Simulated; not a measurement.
Relaxation of TiH (multiplicity 4; pre-relaxed with PBE0/def2-TZVP). Method: frozen-core CCSD(T)/def2-TZVP, unrestricted.

Input:
```yaml
crystal:
  periodic: [false, false, false]
  atoms:
    - { symbol: Ti, position_ang: [-0.005441, 0.001568, -0.876962] }
    - { symbol: H, position_ang: [0.005441, -0.001568, 0.876962] }
basis:
  gaussian: { orbitals: def2-TZVP }
correlation:
  method: ccsd_t
scf:
  omitted_lower_state_checks: [cluster_reference, increment]
magnetization:
  spin_polarized: true
  initial_magnetization: 3
relax:
  f_tol: 0.004
  max_steps: 150
  escape_saddle: false
```

Output:

```
[...]
perturbative tasks: 7014 of 10010
perturbative tasks: 7515 of 10010
perturbative tasks: 8016 of 10010
perturbative tasks: 8517 of 10010
perturbative tasks: 9018 of 10010
perturbative tasks: 9519 of 10010
perturbative correction -0.19001431 eV, -0.0069828972 hartree
the calculation of the forces begins
relax step   2: F+E_penalty+E_count = -23109.09867551 eV  Δ(F+E_penalty+E_count) = -5.726e-4 eV  max|allowed force component| = 3.201e-2 eV/Å  Δτ_max = 0.0076 Å  (52 SCF iters, accepted)
these checks for a lower state are left out or cut short: starts, cluster_reference, orbital_swaps, neighbouring_geometries, increment
integrals: 0.03 GiB planned
475 factors; integrals over basis functions are off by at most 2.4e-4 eV
mean field: 0.09 GiB planned
mean field evaluation 256: about -23101.2816 eV, gradient 1.3e-6 eV
mean field -23101.28155768 eV, -848.9564386339 hartree, gradient 1.3e-6 eV, S^2 3.755989; 0 other end points of the search recorded, 0 dependent functions left out
5 core orbitals not correlated
reference -23101.28155768 eV, -848.9564386339 hartree; 8, 5 occupied and 38, 41 virtual orbitals, 475 factors
densities: 0.16 GiB planned
second order -6.78755063 eV of doubles, -0.00000000 eV of singles
coupled cluster: 0.14 GiB planned
cycle   1  -7.30467321 eV  change   -5.2e-1 eV  update   7.2e-2  0.07 s
cycle   2  -7.54881265 eV  change   -2.4e-1 eV  update   3.4e-2  0.07 s
cycle   3  -7.59447899 eV  change   -4.6e-2 eV  update   2.5e-2  0.06 s
cycle   4  -7.59879234 eV  change   -4.3e-3 eV  update   1.8e-2  0.07 s
cycle   5  -7.61291314 eV  change   -1.4e-2 eV  update   1.1e-2  0.07 s
cycle   6  -7.62547487 eV  change   -1.3e-2 eV  update   5.5e-3  0.06 s
cycle   7  -7.62608888 eV  change   -6.1e-4 eV  update   2.5e-3  0.06 s
cycle   8  -7.62608435 eV  change    4.5e-6 eV  update   1.2e-3  0.07 s
cycle   9  -7.62611395 eV  change   -3.0e-5 eV  update   9.1e-4  0.06 s
cycle  10  -7.62640003 eV  change   -2.9e-4 eV  update   7.7e-4  0.06 s
cycle  11  -7.62679821 eV  change   -4.0e-4 eV  update   6.4e-4  0.06 s
cycle  12  -7.62688659 eV  change   -8.8e-5 eV  update   4.1e-4  0.07 s
cycle  13  -7.62684743 eV  change    3.9e-5 eV  update   2.4e-4  0.07 s
cycle  14  -7.62693452 eV  change   -8.7e-5 eV  update   1.1e-4  0.07 s
cycle  15  -7.62703433 eV  change   -1.0e-4 eV  update   5.8e-5  0.06 s
cycle  16  -7.62705089 eV  change   -1.7e-5 eV  update   2.9e-5  0.07 s
cycle  17  -7.62704931 eV  change    1.6e-6 eV  update   1.9e-5  0.07 s
cycle  18  -7.62704291 eV  change    6.4e-6 eV  update   1.3e-5  0.07 s
cycle  19  -7.62704065 eV  change    2.3e-6 eV  update   8.5e-6  0.07 s
cycle  20  -7.62704067 eV  change   -1.9e-8 eV  update   5.1e-6  0.07 s
cycle  21  -7.62703831 eV  change    2.4e-6 eV  update   3.0e-6  0.07 s
cycle  22  -7.62703921 eV  change   -8.9e-7 eV  update   1.5e-6  0.07 s
cycle  23  -7.62703989 eV  change   -6.8e-7 eV  update   7.3e-7  0.07 s
cycle  24  -7.62704020 eV  change   -3.0e-7 eV  update   3.5e-7  0.07 s
cycle  25  -7.62704005 eV  change    1.4e-7 eV  update   1.9e-7  0.07 s
cycle  26  -7.62703996 eV  change    9.6e-8 eV  update   1.4e-7  0.07 s
cycle  27  -7.62703994 eV  change    1.8e-8 eV  update   1.2e-7  0.06 s
cycle  28  -7.62703992 eV  change    2.0e-8 eV  update   1.0e-7  0.06 s
cycle  29  -7.62703991 eV  change    8.3e-9 eV  update   8.5e-8  0.07 s
perturbative tasks: 0 of 10010
perturbative tasks: 501 of 10010
perturbative tasks: 1002 of 10010
perturbative tasks: 1503 of 10010
perturbative tasks: 2004 of 10010
perturbative tasks: 2505 of 10010
perturbative tasks: 3006 of 10010
perturbative tasks: 3507 of 10010
perturbative tasks: 4008 of 10010
perturbative tasks: 4509 of 10010
perturbative tasks: 5010 of 10010
perturbative tasks: 5511 of 10010
perturbative tasks: 6012 of 10010
perturbative tasks: 6513 of 10010
perturbative tasks: 7014 of 10010
perturbative tasks: 7515 of 10010
perturbative tasks: 8016 of 10010
perturbative tasks: 8517 of 10010
perturbative tasks: 9018 of 10010
perturbative tasks: 9519 of 10010
perturbative correction -0.19013416 eV, -0.0069873016 hartree
the calculation of the forces begins
relax step   3: F+E_penalty+E_count = -23109.09873176 eV  Δ(F+E_penalty+E_count) = -5.624e-5 eV  max|allowed force component| = 5.140e-4 eV/Å  Δτ_max = 0.0018 Å  (46 SCF iters, accepted)
these checks for a lower state are left out or cut short: cluster_reference, increment
integrals: 0.03 GiB planned
475 factors; integrals over basis functions are off by at most 2.4e-4 eV
mean field: 0.09 GiB planned
mean field evaluation 288: about -23100.7675 eV, gradient 7.5e-5 eV
mean field evaluation 320: about -23100.8779 eV, gradient 6.1e0 eV
mean field evaluation 352: about -23101.2046 eV, gradient 1.6e-2 eV
mean field evaluation 384: about -23101.2043 eV, gradient 7.8e-4 eV
mean field evaluation 416: about -23101.2741 eV, gradient 1.1e0 eV
mean field evaluation 448: about -23100.7084 eV, gradient 1.9e0 eV
mean field evaluation 480: about -23101.2043 eV, gradient 1.4e-4 eV
mean field -23101.28155768 eV, -848.9564386339 hartree, gradient 1.3e-6 eV, S^2 3.755989; 22 other end points of the search recorded, 0 dependent functions left out
5 core orbitals not correlated
reference -23101.28155768 eV, -848.9564386339 hartree; 8, 5 occupied and 38, 41 virtual orbitals, 475 factors
densities: 0.16 GiB planned
second order -6.78755063 eV of doubles, -0.00000000 eV of singles
coupled cluster: 0.14 GiB planned
cycle   1  -7.30467321 eV  change   -5.2e-1 eV  update   7.2e-2  0.07 s
cycle   2  -7.54881265 eV  change   -2.4e-1 eV  update   3.4e-2  0.07 s
cycle   3  -7.59447899 eV  change   -4.6e-2 eV  update   2.5e-2  0.07 s
cycle   4  -7.59879234 eV  change   -4.3e-3 eV  update   1.8e-2  0.07 s
cycle   5  -7.61291314 eV  change   -1.4e-2 eV  update   1.1e-2  0.07 s
cycle   6  -7.62547487 eV  change   -1.3e-2 eV  update   5.5e-3  0.07 s
cycle   7  -7.62608888 eV  change   -6.1e-4 eV  update   2.5e-3  0.07 s
cycle   8  -7.62608436 eV  change    4.5e-6 eV  update   1.2e-3  0.06 s
cycle   9  -7.62611394 eV  change   -3.0e-5 eV  update   9.1e-4  0.06 s
cycle  10  -7.62640005 eV  change   -2.9e-4 eV  update   7.7e-4  0.06 s
cycle  11  -7.62679813 eV  change   -4.0e-4 eV  update   6.4e-4  0.06 s
cycle  12  -7.62688668 eV  change   -8.9e-5 eV  update   4.1e-4  0.07 s
cycle  13  -7.62684737 eV  change    3.9e-5 eV  update   2.4e-4  0.07 s
cycle  14  -7.62693453 eV  change   -8.7e-5 eV  update   1.1e-4  0.07 s
cycle  15  -7.62703432 eV  change   -1.0e-4 eV  update   5.8e-5  0.07 s
cycle  16  -7.62705091 eV  change   -1.7e-5 eV  update   2.9e-5  0.06 s
cycle  17  -7.62704932 eV  change    1.6e-6 eV  update   1.9e-5  0.07 s
cycle  18  -7.62704293 eV  change    6.4e-6 eV  update   1.3e-5  0.07 s
cycle  19  -7.62704060 eV  change    2.3e-6 eV  update   8.5e-6  0.10 s
cycle  20  -7.62704067 eV  change   -7.9e-8 eV  update   5.1e-6  0.11 s
cycle  21  -7.62703832 eV  change    2.3e-6 eV  update   3.0e-6  0.10 s
cycle  22  -7.62703922 eV  change   -8.9e-7 eV  update   1.5e-6  0.08 s
cycle  23  -7.62703987 eV  change   -6.5e-7 eV  update   7.3e-7  0.09 s
cycle  24  -7.62704023 eV  change   -3.6e-7 eV  update   3.5e-7  0.08 s
cycle  25  -7.62704005 eV  change    1.8e-7 eV  update   1.9e-7  0.06 s
cycle  26  -7.62703995 eV  change    1.0e-7 eV  update   1.4e-7  0.06 s
cycle  27  -7.62703992 eV  change    2.8e-8 eV  update   1.2e-7  0.06 s
cycle  28  -7.62703991 eV  change    1.7e-8 eV  update   1.0e-7  0.06 s
cycle  29  -7.62703991 eV  change  -3.8e-10 eV  update   8.4e-8  0.06 s
perturbative tasks: 0 of 10010
perturbative tasks: 501 of 10010
perturbative tasks: 1002 of 10010
perturbative tasks: 1503 of 10010
perturbative tasks: 2004 of 10010
perturbative tasks: 2505 of 10010
perturbative tasks: 3006 of 10010
perturbative tasks: 3507 of 10010
perturbative tasks: 4008 of 10010
perturbative tasks: 4509 of 10010
perturbative tasks: 5010 of 10010
perturbative tasks: 5511 of 10010
perturbative tasks: 6012 of 10010
perturbative tasks: 6513 of 10010
perturbative tasks: 7014 of 10010
perturbative tasks: 7515 of 10010
perturbative tasks: 8016 of 10010
perturbative tasks: 8517 of 10010
perturbative tasks: 9018 of 10010
perturbative tasks: 9519 of 10010
perturbative correction -0.19013416 eV, -0.0069873017 hartree
the calculation of the forces begins
Total energy: -23109.09873176 eV, -849.2437144823 hartree
Atom 0 at    -0.005477     0.001578    -0.882750 Å, force    -0.000003     0.000001    -0.000514 eV/Å
Atom 1 at     0.005477    -0.001578     0.882750 Å, force     0.000003    -0.000001     0.000514 eV/Å
Dipole moment:    -0.003575     0.001030    -0.576199 e Å
Checks for a lower state left out: cluster_reference, increment
```

Vibrations at the relaxed geometry, end of the output:

```
perturbative tasks: 501 of 10010
perturbative tasks: 1002 of 10010
perturbative tasks: 1503 of 10010
perturbative tasks: 2004 of 10010
perturbative tasks: 2505 of 10010
perturbative tasks: 3006 of 10010
perturbative tasks: 3507 of 10010
perturbative tasks: 4008 of 10010
perturbative tasks: 4509 of 10010
perturbative tasks: 5010 of 10010
perturbative tasks: 5511 of 10010
perturbative tasks: 6012 of 10010
perturbative tasks: 6513 of 10010
perturbative tasks: 7014 of 10010
perturbative tasks: 7515 of 10010
perturbative tasks: 8016 of 10010
perturbative tasks: 8517 of 10010
perturbative tasks: 9018 of 10010
perturbative tasks: 9519 of 10010
perturbative correction -0.19021901 eV, -0.0069904199 hartree
the calculation of the forces begins
Total energy: -23109.09873171 eV, -849.2437144807 hartree
Atom 0 at    -0.005477     0.001578    -0.882750 Å, force    -0.000003     0.000001    -0.000513 eV/Å
Atom 1 at     0.005477    -0.001578     0.882750 Å, force     0.000003    -0.000001     0.000513 eV/Å
Dipole moment:    -0.003575     0.001030    -0.576199 e Å
Vibrations: 1589.08 cm⁻¹, zero-point energy 0.098510 eV
Checks for a lower state left out: cluster_reference, increment
```

Outcome: the intended bonds are there; minimum. Frozen core orbitals: 5, fewer than the noble-gas cores hold. The T1 diagnostic is 0.048, a warning sign for a single-reference method. No other multiplicity that converged ends lower. <S²> of the reference = 3.76. Bonds are judged by distance (1.2 times the sum of covalent radii, 1.32 for bridging hydrogen, 1.5 where pieces are held stiffly; atoms across a flat four-ring of two O, N, S or halogen bridges, and doubly bridged s-block atoms, are not joined).
